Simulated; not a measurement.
The numbers below are computed, except where a source is named.
K+, configuration [Ne] 3s2 3p5 4f1 (not the ground configuration). Code: a radial shooting solver on a logarithmic mesh with Libxc functionals. Model: scalar-relativistic Kohn-Sham, PW91, spin-unpolarised, spherical densities, point nucleus.

Normalised radial functions P(r) = r R(r), r in bohr:

r	1s	3p
0.00551	0.8219	0.0022
0.007408	1.0629	0.0039
0.00988	1.3488	0.0067
0.01328	1.6952	0.0117
0.01786	2.0840	0.0201
0.02382	2.4764	0.0337
0.03203	2.8440	0.0561
0.04306	3.0991	0.0912
0.05789	3.1486	0.1433
0.07721	2.9242	0.2129
0.1038	2.3996	0.3013
0.1396	1.6721	0.3922
0.1876	0.9386	0.4536
0.2503	0.4068	0.4369
0.3365	0.1186	0.2898
0.4524	0.0210	-0.0080
0.6082	0.0019	-0.4026
0.8112	0.0001	-0.7527
1.091	0.0000	-0.9220
1.466	0.0000	-0.8211
1.956	0.0000	-0.5465
2.629	0.0000	-0.2577
3.535	0.0000	-0.0824
4.753	0.0000	-0.0152
6.339	0.0000	-0.0015
8.523	0.0000	-0.0001
11.46	0.0000	0.0000
15.41	0.0000	0.0000
20.55	0.0000	0.0000
27.63	0.0000	0.0000

1s: eigenvalue -3543.9 eV, 0 radial nodes, <r> = 0.0810 bohr, 90 % of the charge inside 0.145 bohr. 3p: eigenvalue -35.787 eV, 1 radial node at r = 0.449 bohr, <r> = 1.35 bohr, 90 % of the charge inside 2.08 bohr.

Run time: the run behind this took 0.14 s on one thread (processor not recorded).
